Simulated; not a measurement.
Reactions of `CSC(O)[SiH3]`.

Program: an electronic-structure code. Geometries: PBE0-D4/def2-TZVP. ΔE: electronic, gas phase. CCSD(T)/CBS adds triple-zeta CCSD(T) − MP2 to the extrapolated MP2 energy (def2 sets, frozen cores). This one scheme is used for every species. DFT in def2-TZVPP. Elements past krypton have def2 core potentials. For Br, Te outer-core shells are correlated without core-valence functions, which leaves a few kJ/mol of doubt a bond. Scalar relativity is left out up to krypton. One conformer a species, not always the lowest. Close contacts that the SMILES don't draw, and that count in the energies: S···Al 2.54 Å in `[AlH2][O]CS`; S···Al 2.50 Å in `[AlH2][O]CS[SiH3]`.

| reaction | ωB97X-V (kJ/mol) | HF/CBS(def2) (kJ/mol) |
| --- | --- | --- |
| `CSC(O)[SiH3]` + `OCCCF` → `COCCCF` + `OC([SiH3])S` | 35 | 28 |
| `CSC(O)[SiH3]` + `[F][AlH][SH]` → `[F][AlH][S][SiH3]` + `CSCO` | -88 | -97 |
| `CSC(O)[SiH3]` + `OBOCF` → `FCOBO[SiH3]` + `CSCO` | -114 | -144 |
| `CSC(O)[SiH3]` + H₂O → `CSC(O)O` + SiH₄ | 14 | 2 |
| `CSC(O)[SiH3]` + `C1=CN1` → `CN1C=C1` + `OC([SiH3])S` | 19 | 15 |
| `CSC(O)[SiH3]` + H₂Te → `OC([SiH3])[TeH]` + CH₃SH | -2 | -5 |
| `CSC(O)[SiH3]` + `CC(O)O` → `CC(O)O[SiH3]` + `CSCO` | -105 | -130 |
| `CSC(O)[SiH3]` + `O[SiH2]S` → `[SiH3]O[SiH2]S` + `CSCO` | -131 | -162 |
| `CSC(O)[SiH3]` + `[AlH2][O]CS` → `[AlH2][O]CS[SiH3]` + `CSCO` | -83 | -87 |
| `CSC(O)[SiH3]` + `CCBr` → `[SiH3]CCBr` + `CSCO` | -20 | -25 |

**Question.** Give the CCSD(T)/CBS values in the same order. (Estimate.)

**Answer.** Computed: 40, -88, -114, 28, 21, -12, -104, -131, -85, -19 kJ/mol.

Largest T1 diagnostic: 0.013, for `FCOBO[SiH3]`.

Wall-clock times of runs on species here (3 to 15 atoms): PBE0-D4/def2-TZVPP single point (25 runs), 0.2 to 4.9 s each; wB97X-V/def2-TZVPP single point (25 runs), 0.5 to 13 s each; CCSD(T)/def2-TZVPP single point (25 runs), 0.3 s to 5.8 min each; PBE0-D4/def2-TZVP vibrational analysis (19 runs), 0.8 s to 3.9 min each. They ran on 2 to 8 threads of various AMD EPYC, Arm Neoverse and Intel Xeon processors (where recorded). Some hosts were shared with other jobs. The program was a development build.
